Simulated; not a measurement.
Input:

Input:
```yaml
crystal:
  periodic: [false, false, false]
  atoms:
    - {symbol: C, position_ang: [-1.55014401, 0.01612694, -0.03329130]}
    - {symbol: Se, position_ang: [0.44456922, -0.00462508, 0.00954768]}
    - {symbol: H, position_ang: [-1.92706299, -0.59608292, -0.85700175]}
    - {symbol: H, position_ang: [-1.92491067, 1.03442984, -0.16736923]}
    - {symbol: H, position_ang: [-1.96251570, -0.37785583, 0.89949748]}
basis:
  gaussian:
    orbitals: aug-cc-pVDZ
total_charge: -1
magnetization: {spin_polarized: false}
correlation: {method: ccsd_t, electrons: outside_noble_gas}
output: {forces: true}
```

What final total energy does it print?

-2439.77612 Eh (CCSD(T)/aug-cc-pVDZ). The basis has 86 functions.
